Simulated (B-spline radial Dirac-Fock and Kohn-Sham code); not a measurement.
**The Fr atom: differential elastic cross section for electrons at 50 eV**

The computed values come from a radial finite-basis atomic code: relativistic (Dirac) partial waves in the static field of the Dirac-Fock atom with Furness-McCarthy exchange, without polarisation or absorption potentials. Below a few hundred eV the neglected polarisation potential matters, most of all at small angles.

```csv
θ (°),dσ/dΩ (a₀²/sr),Sherman function
0,155,0.000
1,154,0.000
2,151,0.001
3,145,0.001
5,128,0.002
7,107,0.003
10,74.6,0.005
15,33.3,0.007
20,12.5,0.002
25,4.28,-0.035
30,1.47,-0.163
40,0.564,-0.297
50,0.780,0.148
60,1.17,0.347
70,1.30,0.392
80,0.751,0.464
90,0.191,0.018
100,0.848,-0.380
110,2.61,-0.172
120,3.64,-0.096
130,2.55,-0.059
140,0.571,-0.013
150,0.767,0.014
160,4.66,-0.007
170,10.0,-0.005
180,12.5,0.000
```

The total elastic cross section is 40.9 a₀², the first transport cross section 25.7 a₀² and the second, weighted with (3/2) sin²θ, 18.6 a₀². The mean deflection is ⟨1 − cos θ⟩ = 0.629, and 34 % of the collisions scatter beyond 90°.

On this grid of angles the cross section has minima near 40°, 90°, 140°, from interference among the few low partial waves with large phase shifts.
